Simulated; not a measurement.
Initial-state core-level shifts of the mendelevium ion Md+ when its valence configuration changes from [Rn] 5f13 7s1. All-electron calculation, scalar-relativistic Kohn-Sham, PBE, spin-polarised, spherical densities, point nucleus; open shells are filled with parallel spins first (spin-orbit coupling, left out, can overturn this in heavy ions). Program: a radial shooting solver on a logarithmic mesh with Libxc functionals. Shifts are changes of the shell-averaged eigenvalues in eV (positive: less bound).

| valence | 2s | 2p | 3d | 6s |
|---|---|---|---|---|
| 5f13.5 7s0.5 | +3.191 | +3.188 | +3.310 | +2.598 |
| 5f11 7s1 7p2 | -18.307 | -18.287 | -18.918 | -14.620 |
| 5f10 6d1 7s1 7p2 | -24.762 | -24.731 | -25.804 | -18.519 |
| 5f14 | +6.070 | +6.064 | +6.289 | +5.022 |
| 5f10.5 7s1 7p2.5 | -23.217 | -23.192 | -24.018 | -18.270 |
| 5f12.5 7s1.5 | -3.489 | -3.485 | -3.622 | -2.764 |
| 5f10.5 7s1.5 7p2 | -22.530 | -22.506 | -23.332 | -17.595 |
| 5f13 6d1 | +0.769 | +0.770 | +0.760 | +0.879 |
| 5f12.5 6d1 7s0.5 | -2.401 | -2.396 | -2.548 | -1.574 |

Cost: 10 timed runs behind this took 0.39 to 0.45 s of wall time each (median 0.41 s), on one thread (processor not recorded).
